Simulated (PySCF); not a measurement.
# Radon: highly charged ions in a basis for the neutral atom

Rn²⁴⁺ [Kr] 4d10 4f14 5s2, Rn²⁵⁺ [Kr] 4d10 4f14 5s1. Calculation: PySCF 2.14, in aug-cc-pVDZ-PP with ECP60MDF; a scalar-relativistic core potential. No spin-orbit coupling, so a gap to NIST mixes the basis error with missing relativistic terms.

Changed run: basis of the neutral atom used for a highly charged ion. This setting is unsound on purpose.

```json
{"species": "Rn²⁴⁺", "method": "UHF", "sound run (hartree)": "not run", "changed run (hartree)": "-55.31746", "converged": "yes"}
{"species": "Rn²⁴⁺", "method": "MN15", "sound run (hartree)": "not run", "changed run (hartree)": "-55.58772", "converged": "yes"}
{"species": "Rn²⁴⁺", "method": "TPSS", "sound run (hartree)": "not run", "changed run (hartree)": "-55.48773", "converged": "yes"}
{"species": "Rn²⁵⁺", "method": "UHF", "sound run (hartree)": "not run", "changed run (hartree)": "-28.25712", "converged": "yes"}
{"species": "Rn²⁵⁺", "method": "MN15", "sound run (hartree)": "not run", "changed run (hartree)": "-28.32607", "converged": "yes"}
{"species": "Rn²⁵⁺", "method": "TPSS", "sound run (hartree)": "not run", "changed run (hartree)": "-28.31831", "converged": "yes"}
```

Ionisation energy of Rn²⁴⁺:

```csv
method,changed run (eV),NIST (eV)
UHF,736.35,760 ± 40
MN15,741.83,760 ± 40
TPSS,739.32,760 ± 40
```

The contracted functions were made for the neutral atom and can be too rigid for a highly charged ion.

Run times: 16 of the runs behind this (PySCF) needed 0.01 to 1.6 s of wall time each (median 0.59 s), on one thread of Arm Neoverse N1. The hosts were shared, so the times are rough. Work shared with other runs, such as the integrals, isn't counted.
